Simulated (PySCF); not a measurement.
This PySCF input asks for the NMR shieldings of SMILES [C@@H](CO[SiH3])([SiH3])Br, C2H9BrOSi2; the geometry comes from GFN2-xTB.

```python
import basis_set_exchange as bse
import numpy as np
from pyscf import gto, dft
from pyscf.prop import nmr

atoms = """
Si    2.884090    0.128734    0.486345
O     1.294964    0.358919    0.718456
C     0.217556   -0.290143    0.127518
C    -1.060666    0.473383    0.378860
Si   -2.639978   -0.386611   -0.265420
Br   -0.968249    2.203873   -0.544434
H     3.389092    1.178404    1.351714
H     3.230650    0.281336   -0.929165
H     3.265456   -1.225752    0.903079
H     0.384039   -0.409566   -0.950953
H     0.112762   -1.296779    0.560296
H    -1.119039    0.729518    1.437011
H    -3.758829    0.483474    0.080971
H    -2.500026   -0.530629   -1.712010
H    -2.736236   -1.690170    0.393372
"""
names = dict.fromkeys(["Si", "O", "C", "Br", "H"], "pcSseg-1")
basis = {el: gto.basis.parse(bse.get_basis(n, elements=[el], fmt="nwchem")) for el, n in names.items()}
mol = gto.M(atom=atoms, basis=basis, charge=0, verbose=0)
mf = dft.RKS(mol, xc="PBE0")
mf.grids.level = 2
mf.grids.alignment = dft.numint.BLKSIZE   # the property module wants whole blocks of grid points
mf.conv_tol = 1e-9
mf.kernel()

calc = nmr.RKS(mf)   # GIAO
C = mf.mo_coeff
Co = C[:, mf.mo_occ > 0]
resp = mf.gen_response(singlet=True, hermi=2)
def vind(x):   # induced exchange potential for any number of trial vectors
    d = np.einsum("pi,xij,qj->xpq", C, 2 * x.reshape(-1, C.shape[1], Co.shape[1]), Co, optimize=True)
    return np.einsum("xpq,pi,qj->xij", resp(d - d.transpose(0, 2, 1)), C, Co, optimize=True).ravel()
mo1, _ = nmr.rhf.solve_mo1(calc, with_cphf=vind)
sigma = calc.kernel(mo1)
for i, s in enumerate(sigma):   # ppm
    w = np.linalg.eigvalsh((s + s.T) / 2)
    print("%2d %-2s iso %8.1f  s11 %8.1f  s22 %8.1f  s33 %8.1f" % (i, mol.atom_pure_symbol(i), w.mean(), *w))
```

Question: What are the results?

Answer: 
```
 0 Si iso    385.2  s11    339.6  s22    346.9  s33    469.1
 1 O  iso    311.1  s11    270.4  s22    325.0  s33    338.0
 2 C  iso    114.3  s11     90.8  s22    109.9  s33    142.4
 3 C  iso    139.8  s11    109.4  s22    147.6  s33    162.2
 4 Si iso    415.5  s11    388.5  s22    394.0  s33    463.9
 5 Br iso   2249.8  s11   1683.1  s22   2072.3  s33   2994.0
 6 H  iso     26.8  s11     22.8  s22     25.1  s33     32.4
 7 H  iso     26.8  s11     23.2  s22     25.6  s33     31.6
 8 H  iso     26.8  s11     23.2  s22     24.8  s33     32.3
 9 H  iso     28.1  s11     23.1  s22     29.6  s33     31.5
10 H  iso     27.4  s11     21.2  s22     29.2  s33     31.9
11 H  iso     28.0  s11     23.6  s22     25.6  s33     34.9
12 H  iso     27.6  s11     23.6  s22     26.2  s33     33.1
13 H  iso     27.9  s11     24.3  s22     26.7  s33     32.5
14 H  iso     27.6  s11     23.5  s22     25.3  s33     34.0
```

These numbers come from an equivalent density-fitted implementation of the same equations, which agrees with the script to about 0.01 ppm for H and up to a few tenths of a ppm for heavy atoms, so last digits may differ.

Relativistic effects, spin–orbit coupling among them, are left out; they matter for Br and for the light atoms bonded to it.

Size and cost of the density-fitted run: 185 basis functions, 51 s wall time on 1 thread of an Arm Neoverse N1, shared host; peak memory 0.78 GiB.
